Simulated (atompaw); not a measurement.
## How hard is this praseodymium PAW (atompaw) potential?

| Property | Result |
| --- | --- |
| Element | Pr |
| Generator | atompaw 4.2.0.5 |
| Type | PAW |
| Functional | PBE |
| Relativity | scalar-relativistic |
| Frozen core | [Kr] |
| Valence charge | 23 |
| Reference configuration | 4d10 4f2 5s2 5p6 5d0 6s0 6p0 (charge +3) |
| Partial waves | 5s (bound): rc 1.90 bohr; 6s (bound, empty): rc 2.70 bohr; 5p (bound): rc 2.70 bohr; 6p (bound, empty): rc 2.70 bohr; 4d (bound): rc 1.15 bohr; 5d (bound, empty): rc 2.70 bohr; 4f (bound): rc 1.05 bohr; 4f channel at -1.8 Ry: rc 1.05 bohr |
| Local potential | bessel scheme, radius 2.45 bohr |
| Core correction | smooth core density matched at 1.70 bohr |
| Augmentation charge | besselshape compensation charge, radius 2.00 bohr; PAW radius 2.70 bohr; waves and projectors: custom rrkj gramschmidtortho |

The pseudo-atom Hamiltonian at the reference potential is diagonalised in spherical Bessel functions j_l(qr) that vanish at 20 bohr, with q² up to the cutoff. All-electron valence levels (Ry): 5s -4.8204, 6s -1.5444, 5p -3.4556, 6p -1.1973, 4d -10.3364, 5d -1.7575, 4f -2.1895.

Question: How do the lowest levels (Ry) of each channel move with the cutoff, and are there ghosts?

Answer:

| cutoff (Ry) | s #1 | s #2 | p #1 | p #2 | p #3 | d #1 | d #2 | d #3 | f #1 | Σ f·Δε (mRy) |
| --- | --- | --- | --- | --- | --- | --- | --- | --- | --- | --- |
| 8 | -4.8046 | -1.5147 | -3.4451 | -1.1273 | -0.5752 | -1.7282 | -0.7332 | -0.4297 | -0.7412 | 89072.2 |
| 15 | -4.8197 | -1.5440 | -3.4553 | -1.1905 | -0.6017 | -1.7573 | -0.7488 | -0.4377 | -0.7899 | 88592.7 |
| 21 | -4.8202 | -1.5442 | -3.4555 | -1.1968 | -0.6050 | -2.6436 | -1.7573 | -0.7395 | -0.8112 | 79684.2 |
| 35 | -4.8203 | -1.5444 | -3.4556 | -1.1973 | -0.6052 | -8.0903 | -1.7575 | -0.7440 | -0.8826 | 25074.5 |
| 45 | -4.8204 | -1.5444 | -3.4556 | -1.1973 | -0.6053 | -9.5372 | -1.7575 | -0.7442 | -1.0136 | 10343.7 |
| 60 | -4.8204 | -1.5444 | -3.4556 | -1.1973 | -0.6053 | -10.2303 | -1.7575 | -0.7443 | -1.4352 | 2569.1 |
| 90 | -4.8204 | -1.5444 | -3.4556 | -1.1973 | -0.6053 | -10.3332 | -1.7575 | -0.7443 | -2.1023 | 205.3 |
| 110 | -4.8204 | -1.5444 | -3.4556 | -1.1973 | -0.6053 | -10.3341 | -1.7575 | -0.7443 | -2.1815 | 38.2 |
| 160 | -4.8204 | -1.5444 | -3.4556 | -1.1973 | -0.6053 | -10.3360 | -1.7575 | -0.7443 | -2.1880 | 6.0 |
| 200 | -4.8204 | -1.5444 | -3.4556 | -1.1973 | -0.6053 | -10.3362 | -1.7575 | -0.7443 | -2.1892 | 1.4 |
| 300 | -4.8204 | -1.5444 | -3.4556 | -1.1973 | -0.6053 | -10.3363 | -1.7575 | -0.7443 | -2.1895 | 0.2 |
| 400 | -4.8204 | -1.5444 | -3.4556 | -1.1973 | -0.6053 | -10.3363 | -1.7575 | -0.7443 | -2.1895 | 0.0 |

Result: no extra level below or beside the all-electron valence levels (s, p, d, f tested); 10 mRy is reached at 140 Ry and 1 mRy at 230 Ry.

Run time: the atompaw run behind this took 7 s on one thread (processor not recorded).
